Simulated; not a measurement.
Nudged elastic band run: ClH₃Sn

input.yaml

```yaml
crystal:
  periodic: [false, false, false]
  atoms:
    - { symbol: Sn, position_ang: [-0.125941, -0.075913, 0.110328] }
    - { symbol: Cl, position_ang: [1.503198, 0.906017, -1.316334] }
    - { symbol: H, position_ang: [-0.807748, -1.392106, -0.768194] }
    - { symbol: H, position_ang: [-1.282057, 1.155889, 0.450355] }
    - { symbol: H, position_ang: [0.712648, -0.593887, 1.523846] }
basis:
  gaussian: { orbitals: def2-SVP }
hamiltonian:
  xc: pbe
  dispersion: d4
neb:
  order_check: false
  images: 5
  f_tol: 0.05
  max_iterations: 60
  initial_path: linear
  final_atoms:
    - { symbol: Sn, position_ang: [-0.78500832, -0.29986125, 0.9840092] }
    - { symbol: Cl, position_ang: [0.76199124, -0.0609613, -1.50650813] }
    - { symbol: H, position_ang: [0.20539829, -1.05898299, -2.12808866] }
    - { symbol: H, position_ang: [-0.9834309, 1.48484968, 0.84668272] }
    - { symbol: H, position_ang: [0.8011497, -0.06504415, 1.80390586] }
```

Command:

```bash
$ dft run input.yaml --threads 1 --pin off --max-ram 2048MiB --backend cpu --events-out ev --progress --plain --runs-dir out
```

Output, in part (warnings, iteration lines, the closing report on the highest movable image, with atoms numbered from 0):

```
NEB end point (image 0): max|allowed force component| = 6.088e-3 eV/Å (the criterion of neb.relax_end_points is 1.000e-2)
NEB end point (image 6): max|allowed force component| = 7.128e-3 eV/Å (the criterion of neb.relax_end_points is 1.000e-2)
NEB iter   1: max|band force component| = 2.730e0 eV/Å  barrier→ = 2.7457 eV  barrier← = 1.4985 eV  Δτ_max = 0.2000 Å  (179 SCF iters)
NEB iter   2: max|band force component| = 1.769e0 eV/Å  barrier→ = 1.8929 eV  barrier← = 0.6456 eV  Δτ_max = 0.2000 Å  (145 SCF iters)
NEB iter   3: max|band force component| = 2.593e0 eV/Å  barrier→ = 1.6786 eV  barrier← = 0.4314 eV  Δτ_max = 0.0991 Å  (133 SCF iters)
NEB iter   4: max|band force component| = 3.343e-1 eV/Å  barrier→ = 1.6620 eV  barrier← = 0.4148 eV  CI = image 3  Δτ_max = 0.0561 Å  (126 SCF iters)
NEB iter   5: max|band force component| = 1.594e-1 eV/Å  barrier→ = 1.6671 eV  barrier← = 0.4199 eV  CI = image 3  Δτ_max = 0.0111 Å  (124 SCF iters)
NEB iter   6: max|band force component| = 2.937e-2 eV/Å  barrier→ = 1.6668 eV  barrier← = 0.4195 eV  CI = image 3  Δτ_max = 0.0000 Å  (243 SCF iters)
Total energy: -18392.24740687 eV, -675.9026254894 hartree
Atom 0 at    -0.468849    -0.237150     0.486056 Å, force     0.010620     0.012404    -0.000320 eV/Å
Atom 1 at     1.042402     0.139159    -1.712449 Å, force    -0.006601    -0.006722     0.001322 eV/Å
Atom 2 at    -0.191771    -0.938735    -1.172781 Å, force     0.004229     0.000400    -0.006840 eV/Å
Atom 3 at    -1.153361     1.361291     0.682100 Å, force    -0.003913    -0.003255     0.003090 eV/Å
Atom 4 at     0.771679    -0.324565     1.717075 Å, force    -0.004335    -0.002827     0.002747 eV/Å
Dipole moment:    -0.303228    -0.147647     0.323661 e Å
```

It converged. Another band between the same ends (5 images) ends at a top of the same energy, where a vibrational analysis finds 1 clearly imaginary mode. The orbitals stay closed-shell, which can raise the energy where a bond breaks towards radicals; this wasn't checked here.

Final band (atoms are numbered from 1 in the order of the input):

```json
{"image": "0", "path coordinate (Å)": "0.00", "energy (kcal/mol)": "0.0", "Sn1–H3 (Å)": "1.72", "Cl2–H3 (Å)": "3.30"}
{"image": "1", "path coordinate (Å)": "0.50", "energy (kcal/mol)": "5.8", "Sn1–H3 (Å)": "1.70", "Cl2–H3 (Å)": "2.81"}
{"image": "2", "path coordinate (Å)": "0.99", "energy (kcal/mol)": "25.0", "Sn1–H3 (Å)": "1.70", "Cl2–H3 (Å)": "2.25"}
{"image": "3", "path coordinate (Å)": "1.49", "energy (kcal/mol)": "38.4", "Sn1–H3 (Å)": "1.82", "Cl2–H3 (Å)": "1.73"}
{"image": "4", "path coordinate (Å)": "1.95", "energy (kcal/mol)": "32.1", "Sn1–H3 (Å)": "2.26", "Cl2–H3 (Å)": "1.35"}
{"image": "5", "path coordinate (Å)": "2.42", "energy (kcal/mol)": "30.0", "Sn1–H3 (Å)": "2.81", "Cl2–H3 (Å)": "1.30"}
{"image": "6", "path coordinate (Å)": "2.89", "energy (kcal/mol)": "28.8", "Sn1–H3 (Å)": "3.35", "Cl2–H3 (Å)": "1.30"}
```

The run took 41 s on 1 CPU thread of a shared host.
